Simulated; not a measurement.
All-electron atom: Pa2+ in [Xe] 4f14 5d10 5f2 6s1.75 6p6 6d1.25 (fractional occupations, a model configuration). Calculated with a radial shooting solver on a logarithmic mesh with Libxc functionals: non-relativistic Kohn-Sham, PBEsol, spin-polarised, spherical densities, point nucleus; open shells are filled with parallel spins first (spin-orbit coupling, left out, can overturn this in heavy ions); relativity is left out, which matters for an element this heavy.

Normalised radial functions P(r) = r R(r), r in bohr:

```
   r/bohr * 5d down (the largest magnitude, 1.22, reaches the edge; | marks zero)
  0.00119                             *
 0.001385                             *
 0.001613                             *
 0.001893                             *
 0.002203                             *
 0.002565                             *
 0.002986                             *
 0.003476                             *
 0.004047                             *
 0.004749                             *
 0.005529                             *
 0.006436                             *
 0.007493                             *
 0.008723                             *
  0.01024                             *
  0.01192                             *
  0.01387                             *
  0.01615                             |*
   0.0188                             |*
  0.02206                             |*
  0.02569                             | *
   0.0299                             |  *
  0.03481                             |  *
  0.04053                             |    *
  0.04756                             |     *
  0.05537                             |      *
  0.06446                             |        *
  0.07504                             |         *
  0.08735                             |          *
   0.1017                             |         *
   0.1193                             |       *
   0.1389                             |    *
   0.1617                             *
   0.1883                       *     |
   0.2192                  *          |
   0.2572              *              |
   0.2995              *              |
   0.3486                 *           |
   0.4058                        *    |
   0.4725                             |    *
   0.5544                             |              *
   0.6455                             |                      *
   0.7514                             |                          *
   0.8748                             |                          *
    1.018                             |                       *
    1.195                             |                 *
    1.391                             |           *
     1.62                             |      *
    1.886                             |   *
    2.195                             | *
    2.555                             |*
    2.999                             *
    3.491                             *
    4.064                             *
    4.731                             *
    5.508                             *
    6.464                             *
    7.525                             *
     8.76                             *
```

5d down: eigenvalue -111.49 eV, 2 radial nodes at r = 0.162, 0.438 bohr, <r> = 0.900 bohr, 90 % of the charge inside 1.31 bohr.

The run behind this took 0.37 s on one thread (processor not recorded).
